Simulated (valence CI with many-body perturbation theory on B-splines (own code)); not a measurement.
# Mc¹¹⁰⁺: E2, M1, M2 decay

Level of theory: relativistic CI+MBPT: three valence electrons over a frozen Dirac-Fock core [He], radial functions for each j: 11 s, 11 p, 10 d, 8 f, 5 g, 2 h, with the one-electron correlation potential Σ1 (screened to all orders), the two-electron term Σ2, the three-electron term Σ3, Breit, model QED; selected single and double excitations, second order for the rest, scaled by the run's own slope (own B-spline code, finite nucleus).

The last digits are not significant, and no measured levels were compared; by estimate large intervals hold to a few tenths of a per cent, small ones and those within an open d or f shell to about a per cent. The start configuration was taken from a lighter ion of the sequence.

Lines 1 to 50 of 120 in falling wavelength, among levels below 3906.0 Ry, chosen from the decays that carry over 1 % of a level's rate. Wavelengths and rates use the calculated energies. Electric multipoles are in the length gauge with retardation, E1 and E2 with the static RPA response of the core. M1 uses the relativistic operator with retardation. S is in atomic units (e²a₀⁴ for E2 and M2, e²a₀⁶ for E3), for M1 in squared Bohr magnetons. Weak lines are less certain than strong ones. Lines between different terms over intervals too small for the method are left out, as are lines whose strength nearly cancels.

Levels are named by their leading jj configuration (3d3/2^4 stands for four electrons in 3d with j = 3/2), which in mixed levels can hold well under half, so a name can repeat and another be missing. Letters in brackets count levels of one name in rising energy.

| λ vac (Å) | Upper | Lower | Type | A (s⁻¹) | S (a.u.) |
| --- | --- | --- | --- | --- | --- |
| 1.013 | (2s 2p1/2 5g9/2) J=7/2 | (2s 2p1/2 3d5/2) J=3/2 | E2 | 1.69e+13 | 1.29e-04 |
| 1.013 | (2p1/2^2 5g9/2) J=9/2 | (2p1/2^2 3d5/2) J=5/2 | E2 | 2.03e+13 | 1.93e-04 |
| 1.013 | (2s 2p1/2 5g9/2) J=9/2 [b] | (2s 2p1/2 3d5/2) J=5/2 [b] | E2 | 1.64e+13 | 1.56e-04 |
| 1.012 | (2s 2p1/2 5g9/2) J=9/2 [a] | (2s 2p1/2 3d5/2) J=5/2 [a] | E2 | 1.87e+13 | 1.77e-04 |
| 1.011 | (2s^2 5g9/2) J=9/2 | (2s^2 3d5/2) J=5/2 | E2 | 2.03e+13 | 1.92e-04 |
| 1.011 | (2s 2p1/2 5g9/2) J=11/2 | (2s 2p1/2 3d5/2) J=7/2 | E2 | 2.03e+13 | 2.30e-04 |
| 0.9559 | (2s 2p1/2 5g7/2) J=5/2 | (2s 2p1/2 3d3/2) J=1/2 | E2 | 1.28e+13 | 5.48e-05 |
| 0.9553 | (2s 2p1/2 5g7/2) J=7/2 [b] | (2s 2p1/2 3d3/2) J=3/2 [b] | E2 | 1.37e+13 | 7.80e-05 |
| 0.9551 | (2p1/2^2 5g7/2) J=7/2 | (2p1/2^2 3d3/2) J=3/2 | E2 | 1.92e+13 | 1.09e-04 |
| 0.9544 | (2s 2p1/2 5g7/2) J=7/2 [a] | (2s 2p1/2 3d3/2) J=3/2 [a] | E2 | 1.79e+13 | 1.01e-04 |
| 0.9540 | (2s^2 5g7/2) J=7/2 | (2s^2 3d3/2) J=3/2 | E2 | 1.90e+13 | 1.07e-04 |
| 0.9538 | (2s 2p1/2 5g7/2) J=9/2 | (2s 2p1/2 3d3/2) J=5/2 | E2 | 1.92e+13 | 1.35e-04 |
| 0.9487 | (2p1/2^2 4f5/2) J=5/2 | (2p1/2^2 3p1/2) J=1/2 | E2 | 2.88e+13 | 1.19e-04 |
| 0.9475 | (2s^2 4f5/2) J=5/2 | (2s^2 3p1/2) J=1/2 | E2 | 2.76e+13 | 1.13e-04 |
| 0.9466 | (2s 2p1/2 4f5/2) J=5/2 [a] | (2s 2p1/2 3p1/2) J=1/2 [a] | E2 | 2.48e+13 | 1.01e-04 |
| 0.9457 | (2s 2p1/2 4f5/2) J=7/2 | (2s 2p1/2 3p1/2) J=3/2 | E2 | 2.94e+13 | 1.59e-04 |
| 0.9447 | (2s 2p1/2 2p3/2) J=3/2 [a] | (2s 2p1/2^2) J=1/2 | M1 | 9.95e+12 | 1.24e+00 |
| 0.9425 | (2s 2p1/2 2p3/2) J=5/2 | (2s 2p1/2^2) J=1/2 | E2 | 4.68e+11 | 1.87e-06 |
| 0.9300 | (2s^2 2p3/2) J=3/2 | (2s^2 2p1/2) J=1/2 | M1 | 8.47e+12 | 1.01e+00 |
| 0.9300 | (2s^2 2p3/2) J=3/2 | (2s^2 2p1/2) J=1/2 | E2 | 6.02e+11 | 1.50e-06 |
| 0.9290 | (2s 2p3/2^2) J=5/2 | (2s 2p1/2 2p3/2) J=5/2 | M1 | 8.14e+12 | 1.45e+00 |
| 0.9288 | (2s 2p3/2 3p3/2) J=7/2 | (2s 2p1/2 3p3/2) J=5/2 | M1 | 8.77e+12 | 2.08e+00 |
| 0.9279 | (2s 2p3/2 3d5/2) J=9/2 | (2s 2p1/2 3d5/2) J=7/2 | M1 | 8.78e+12 | 2.60e+00 |
| 0.9268 | (2s 2p3/2^2) J=5/2 | (2s 2p1/2 2p3/2) J=3/2 [a] | M1 | 6.37e+12 | 1.13e+00 |
| 0.9099 | (2s 2p1/2 2p3/2) J=5/2 | (2s^2 2p1/2) J=1/2 | M2 | 1.32e+11 | 4.41e-07 |
| 0.6064 | (2s 2p1/2 3p1/2) J=1/2 [a] | (2s 2p1/2 2p3/2) J=3/2 [a] | E2 | 2.47e+13 | 3.61e-06 |
| 0.6049 | (2s^2 3p1/2) J=1/2 | (2s^2 2p3/2) J=3/2 | E2 | 3.11e+13 | 4.50e-06 |
| 0.6049 | (2s^2 3p1/2) J=1/2 | (2s^2 2p3/2) J=3/2 | M1 | 6.95e+12 | 1.14e-01 |
| 0.5118 | (2s 2p1/2 3p3/2) J=3/2 [a] | (2s 2p1/2 2p3/2) J=3/2 [b] | E2 | 5.69e+12 | 7.14e-07 |
| 0.5112 | (2s 2p1/2 3p3/2) J=5/2 | (2s 2p1/2 2p3/2) J=3/2 [b] | E2 | 5.73e+12 | 1.07e-06 |
| 0.5106 | (2p1/2^2 3p3/2) J=3/2 | (2p1/2^2 2p3/2) J=3/2 | E2 | 2.20e+13 | 2.72e-06 |
| 0.5078 | (2s 2p1/2 3p3/2) J=5/2 | (2s 2p1/2 2p3/2) J=5/2 | E2 | 1.26e+13 | 2.27e-06 |
| 0.5078 | (2s 2p1/2 3p3/2) J=3/2 [a] | (2s 2p1/2 2p3/2) J=3/2 [a] | E2 | 1.61e+13 | 1.94e-06 |
| 0.5077 | (2s 2p3/2 3p3/2) J=7/2 | (2s 2p3/2^2) J=5/2 | E2 | 1.62e+13 | 3.90e-06 |
| 0.5075 | (2s 2p1/2 3p3/2) J=3/2 [b] | (2s 2p1/2 2p3/2) J=5/2 | E2 | 1.21e+13 | 1.46e-06 |
| 0.5074 | (2p1/2 2p3/2 3p3/2) J=1/2 [b] | (2p1/2 2p3/2^2) J=5/2 | E2 | 2.78e+13 | 1.67e-06 |
| 0.5073 | (2s 2p3/2 3p3/2) J=1/2 [b] | (2s 2p3/2^2) J=3/2 | E2 | 2.85e+13 | 1.71e-06 |
| 0.5073 | (2s^2 3p3/2) J=3/2 | (2s^2 2p3/2) J=3/2 | E2 | 2.25e+13 | 2.70e-06 |
| 0.5062 | (2s 2p3/2 3p3/2) J=1/2 [a] | (2s 2p3/2^2) J=5/2 | E2 | 2.63e+13 | 1.56e-06 |
| 0.4902 | (2s 2p3/2 3d5/2) J=9/2 | (2s 2p3/2^2) J=5/2 | M2 | 3.21e+12 | 8.10e-07 |
| 0.3738 | (2s 2p1/2 4p3/2) J=3/2 [a] | (2s 2p1/2 2p3/2) J=3/2 [a] | E2 | 6.25e+12 | 1.63e-07 |
| 0.3738 | (2s 2p1/2 4p3/2) J=5/2 | (2s 2p1/2 2p3/2) J=5/2 | E2 | 4.99e+12 | 1.95e-07 |
| 0.3735 | (2s^2 4p3/2) J=3/2 | (2s^2 2p3/2) J=3/2 | E2 | 8.81e+12 | 2.29e-07 |
| 0.3713 | (2p1/2^2 4f5/2) J=5/2 | (2p1/2^2 2p3/2) J=3/2 | E2 | 2.41e+13 | 9.12e-07 |
| 0.3701 | (2s 2p1/2 4f7/2) J=7/2 [a] | (2s 2p1/2 2p3/2) J=3/2 [b] | E2 | 2.62e+13 | 1.30e-06 |
| 0.3697 | (2s 2p1/2 4f7/2) J=5/2 | (2s 2p1/2 2p3/2) J=1/2 | E2 | 6.54e+13 | 2.42e-06 |
| 0.3697 | (2s 2p1/2 4f7/2) J=7/2 [b] | (2s 2p1/2 2p3/2) J=3/2 [b] | E2 | 5.54e+13 | 2.73e-06 |
| 0.3696 | (2p1/2^2 4f7/2) J=7/2 | (2p1/2^2 2p3/2) J=3/2 | E2 | 9.83e+13 | 4.84e-06 |
| 0.3692 | (2s^2 4f5/2) J=5/2 | (2s^2 2p3/2) J=3/2 | E2 | 2.45e+13 | 9.01e-07 |
| 0.3680 | (2s 2p1/2 4f7/2) J=7/2 [a] | (2s 2p1/2 2p3/2) J=3/2 [a] | E2 | 7.28e+13 | 3.51e-06 |

Time and hardware: the run behind this took 1.8 min on one thread of AMD EPYC 7R43 (Zen 3). The host was shared with other jobs, which can slow a run.
